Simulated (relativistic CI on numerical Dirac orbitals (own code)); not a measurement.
## Electric-dipole transitions in Rg LI

Calculated at this level of theory: Dirac-Coulomb-Breit CI, separate exchange-only KLI orbitals for each configuration, QED by a radiative potential, unscaled Slater integrals (own radial code, finite nucleus).

Configurations in the expansion (outside the closed core [Kr]): 4d¹⁰4f¹⁴5s, 4d¹⁰4f¹⁴5p, 4d¹⁰4f¹⁴5d, 4d¹⁰4f¹³5s², 4d¹⁰4f¹⁴5f, 4d¹⁰4f¹⁴5g, 4d¹⁰4f¹³5s5p, 4d⁹4f¹⁴5s², 4d¹⁰4f¹⁴6s, 4d¹⁰4f¹³5s5d, 4d¹⁰4f¹⁴6p, 4d¹⁰4f¹³5s5f, 4d⁹4f¹⁴5s5p, 4d¹⁰4f¹⁴6d, 4d¹⁰4f¹³5s6s, 4d¹⁰4f¹⁴6f, 4d¹⁰4f¹³5s5g. Double excitations out of closed p, d and f shells are left out; levels of such configurations are missing from the list, as are those of other unlisted configurations, and high levels can miss mixing partners.

```
λ vac (Å)                      Lower                      Upper   A (s⁻¹)  log gf  S velocity/length
   8.5469       4d¹⁰4f¹⁴5s ²S1/2 [1]  4d¹⁰4f¹³5s5g ²P°3/2 [219]  3.50e+14    1.19               0.91
   8.5502       4d¹⁰4f¹⁴5s ²S1/2 [1]  4d¹⁰4f¹³5s5g ²P°1/2 [218]  3.52e+14    0.89               0.90
   8.8771       4d¹⁰4f¹⁴5s ²S1/2 [1]  4d¹⁰4f¹³5s5g ²D°3/2 [191]  2.33e+13    0.04               0.90
   20.380     4d¹⁰4f¹³5s² ²F°5/2 [5]      4d⁹4f¹⁴5s² ²D3/2 [82]  8.94e+12    0.35               0.93
   20.421    4d¹⁰4f¹³5s5p ²G7/2 [11]    4d⁹4f¹⁴5s5p ²F°5/2 [85]  7.51e+12    0.45               0.88
   21.454   4d¹⁰4f¹³5s5p ⁴G11/2 [16]  4d¹⁰4f¹³5s6s ⁴F°9/2 [148]  5.67e+12    0.59               0.96
   21.904      4d¹⁰4f¹⁴5p ²P°3/2 [3]      4d¹⁰4f¹⁴6s ²S1/2 [43]  9.10e+12    0.12               0.98
   23.723     4d¹⁰4f¹³5s² ²F°7/2 [4]      4d⁹4f¹⁴5s² ²D5/2 [34]  6.16e+12    0.49               0.91
   23.733     4d¹⁰4f¹³5s5p ²G7/2 [8]    4d⁹4f¹⁴5s5p ²F°5/2 [80]  3.79e+12    0.28               0.89
   23.800     4d¹⁰4f¹³5s5p ²G9/2 [7]    4d⁹4f¹⁴5s5p ²F°7/2 [78]  4.56e+12    0.49               0.87
   23.802     4d¹⁰4f¹³5s5p ⁴D7/2 [6]   4d¹⁰4f¹³5s5d ⁴D°5/2 [69]  3.92e+12    0.30               0.89
   23.842   4d¹⁰4f¹³5s5p ⁴G11/2 [16]   4d⁹4f¹⁴5s5p ⁴F°9/2 [139]  4.41e+12    0.58               0.91
   28.093     4d¹⁰4f¹³5s5p ⁴D7/2 [6]   4d¹⁰4f¹³5s5d ⁴F°7/2 [38]  3.50e+12    0.52               1.00
   28.168     4d¹⁰4f¹³5s5p ⁴D7/2 [6]   4d¹⁰4f¹³5s5d ²H°9/2 [37]  3.10e+12    0.57               0.98
   28.261    4d¹⁰4f¹³5s5p ⁴G5/2 [10]   4d¹⁰4f¹³5s5d ⁴H°7/2 [44]  4.15e+12    0.60               0.99
   28.281    4d¹⁰4f¹³5s5p ²G7/2 [11]   4d¹⁰4f¹³5s5d ²G°7/2 [51]  2.61e+12    0.40               1.01
   28.323    4d¹⁰4f¹³5s5p ²D5/2 [12]   4d¹⁰4f¹³5s5d ²G°7/2 [51]  2.54e+12    0.39               1.01
   28.330     4d¹⁰4f¹³5s5p ²G7/2 [8]   4d¹⁰4f¹³5s5d ²G°7/2 [42]  2.81e+12    0.43               1.00
   28.344     4d¹⁰4f¹³5s5p ²G9/2 [7]   4d¹⁰4f¹³5s5d ²G°9/2 [41]  2.44e+12    0.47               1.02
   28.360     4d¹⁰4f¹³5s5p ²G7/2 [8]   4d¹⁰4f¹³5s5d ²G°9/2 [41]  2.66e+12    0.51               1.01
   28.454     4d¹⁰4f¹³5s5p ²D5/2 [9]   4d¹⁰4f¹³5s5d ²F°5/2 [40]  3.87e+12    0.45               1.01
   28.464     4d¹⁰4f¹³5s5p ⁴D7/2 [6]   4d¹⁰4f¹³5s5d ⁴P°5/2 [35]  2.84e+12    0.32               0.96
   28.525    4d¹⁰4f¹³5s5p ²G7/2 [11]   4d¹⁰4f¹³5s5d ²H°9/2 [49]  5.26e+12    0.81               1.01
   28.549     4d¹⁰4f¹³5s5p ²G9/2 [7]  4d¹⁰4f¹³5s5d ²H°11/2 [39]  5.28e+12    0.89               1.01
   28.712     4d¹⁰4f¹³5s5p ²G7/2 [8]   4d¹⁰4f¹³5s5d ²H°9/2 [37]  1.69e+12    0.32               0.99
   28.727     4d¹⁰4f¹³5s5p ²D5/2 [9]   4d¹⁰4f¹³5s5d ²P°3/2 [36]  4.18e+12    0.32               0.98
   28.750      4d¹⁰4f¹⁴5p ²P°1/2 [2]      4d¹⁰4f¹⁴5d ²D3/2 [14]  5.23e+12    0.41               0.99
   32.365     4d¹⁰4f¹³5s² ²F°7/2 [4]    4d¹⁰4f¹³5s5p ²F7/2 [23]  5.02e+12    0.80               0.92
   32.384     4d¹⁰4f¹³5s² ²F°5/2 [5]    4d¹⁰4f¹³5s5p ²F5/2 [33]  5.01e+12    0.67               0.92
   32.582     4d¹⁰4f¹³5s² ²F°5/2 [5]    4d¹⁰4f¹³5s5p ²G7/2 [31]  4.82e+12    0.79               0.96
   32.615     4d¹⁰4f¹³5s² ²F°7/2 [4]    4d¹⁰4f¹³5s5p ²G9/2 [22]  4.85e+12    0.89               0.96
   32.725     4d¹⁰4f¹³5s² ²F°7/2 [4]    4d¹⁰4f¹³5s5p ²D5/2 [21]  4.25e+12    0.61               0.89
   32.746     4d¹⁰4f¹³5s² ²F°5/2 [5]    4d¹⁰4f¹³5s5p ²D3/2 [30]  4.44e+12    0.46               0.88
   32.786      4d⁹4f¹⁴5s² ²D5/2 [34]   4d⁹4f¹⁴5s5p ²F°7/2 [145]  4.89e+12    0.80               0.93
   33.121       4d¹⁰4f¹⁴5s ²S1/2 [1]      4d¹⁰4f¹⁴5p ²P°3/2 [3]  3.21e+12    0.32               0.85
   49.688   4d¹⁰4f¹³5s5d ²H°9/2 [37]   4d¹⁰4f¹³5s5f ²I11/2 [91]  1.45e+12    0.81               1.00
   49.966      4d¹⁰4f¹⁴5d ²D3/2 [14]     4d¹⁰4f¹⁴5f ²F°5/2 [29]  1.51e+12    0.53               1.00
   49.998  4d¹⁰4f¹³5s5d ²H°11/2 [39]   4d¹⁰4f¹³5s5f ⁴I13/2 [92]  1.49e+12    0.89               1.01
   56.700    4d¹⁰4f¹³5s5p ⁴F9/2 [20]  4d¹⁰4f¹³5s5d ⁴G°11/2 [55]  8.57e+11    0.70               0.96
   56.772   4d¹⁰4f¹³5s5p ⁴G11/2 [16]  4d¹⁰4f¹³5s5d ⁴H°13/2 [52]  1.05e+12    0.85               0.95
   56.776    4d¹⁰4f¹³5s5p ²G9/2 [26]  4d¹⁰4f¹³5s5d ²H°11/2 [70]  1.05e+12    0.78               0.95
   57.157  4d¹⁰4f¹³5s5d ⁴H°13/2 [52]  4d¹⁰4f¹³5s5f ⁴I15/2 [100]  1.12e+12    0.94               1.00
   57.437      4d¹⁰4f¹⁴5d ²D5/2 [15]     4d¹⁰4f¹⁴5f ²F°7/2 [32]  1.12e+12    0.65               1.00
   58.176      4d¹⁰4f¹⁴5p ²P°3/2 [3]      4d¹⁰4f¹⁴5d ²D5/2 [15]  9.84e+11    0.48               0.99
   59.123    4d¹⁰4f¹³5s5p ²G9/2 [22]  4d¹⁰4f¹³5s5d ²H°11/2 [59]  8.20e+11    0.71               1.03
```

Terms are leading LS components. Brackets give the number of a level in order of energy, since labels repeat. The list gives strong lines, with weight on those to low levels. Levels whose partners in the same complex of configurations lie outside the list can be far off, and so can their lines. Rates are taken at the computed energies, electric ones in the length gauge. A velocity-to-length ratio far from 1 marks an uncertain rate.

At this charge energies of transitions that change n are usually good to better than 1 %, and those within a shell (Δn = 0) to a few per cent.

LS names give the leading component of a level, which can be under half, so a name can repeat, a term be missing and a line seem to break the LS rules.

The calculation behind this took 1.1 s on one thread of Arm Neoverse V2. The host was shared with other jobs.
